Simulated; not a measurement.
Values are calculated unless marked as measured or tabulated.
Species: Sn II. Configuration: [Kr] 4d10 5s1.75 5p1.25 (fractional occupations, a model configuration). Level of theory: Dirac Kohn-Sham, PBE, spin-unpolarised, spherical densities, point nucleus; open shells fill j = l - 1/2 first (a radial shooting solver on a logarithmic mesh with Libxc functionals).

Radial electron density D(r) = 4 pi r^2 rho(r):

| r (bohr) | D(r) (e/bohr) |
|---|---|
| 0.002398 | 6.997 |
| 0.002769 | 8.815 |
| 0.003224 | 11.18 |
| 0.003723 | 13.90 |
| 0.0043 | 17.16 |
| 0.004966 | 20.99 |
| 0.005735 | 25.42 |
| 0.006676 | 30.71 |
| 0.00771 | 36.22 |
| 0.008904 | 42.07 |
| 0.01028 | 47.99 |
| 0.01197 | 53.95 |
| 0.01383 | 58.88 |
| 0.01597 | 62.64 |
| 0.01844 | 64.84 |
| 0.0213 | 65.24 |
| 0.02479 | 63.81 |
| 0.02863 | 61.20 |
| 0.03307 | 58.35 |
| 0.03819 | 56.50 |
| 0.0441 | 56.90 |
| 0.05134 | 60.59 |
| 0.0593 | 66.88 |
| 0.06848 | 74.31 |
| 0.07909 | 80.33 |
| 0.09134 | 82.36 |
| 0.1063 | 78.73 |
| 0.1228 | 70.93 |
| 0.1418 | 62.39 |
| 0.1638 | 57.32 |
| 0.1891 | 58.04 |
| 0.2202 | 63.39 |
| 0.2543 | 67.59 |
| 0.2937 | 65.60 |
| 0.3392 | 55.74 |
| 0.3917 | 41.29 |
| 0.456 | 27.72 |
| 0.5267 | 21.15 |
| 0.6082 | 20.73 |
| 0.7024 | 22.82 |
| 0.8112 | 23.43 |
| 0.9444 | 20.71 |
| 1.091 | 15.95 |
| 1.26 | 10.99 |
| 1.455 | 7.102 |
| 1.693 | 4.473 |
| 1.956 | 3.024 |
| 2.259 | 2.129 |
| 2.609 | 1.487 |
| 3.013 | 0.9727 |
| 3.507 | 0.5538 |
| 4.05 | 0.2842 |
| 4.678 | 0.1259 |
| 5.402 | 0.04706 |
| 6.239 | 0.01440 |
| 7.263 | 0.003196 |
| 8.388 | 0.0005818 |

D(r) has 4 maxima, at r = 0.0205, 0.0899, 0.265, 0.779 bohr, and minima at 0.0404, 0.173, 0.571 bohr, inside which lie 2.04, 11.21, 28.99 electrons.

Cost: the calculation behind this took 0.24 s of wall time on one thread (processor not recorded).
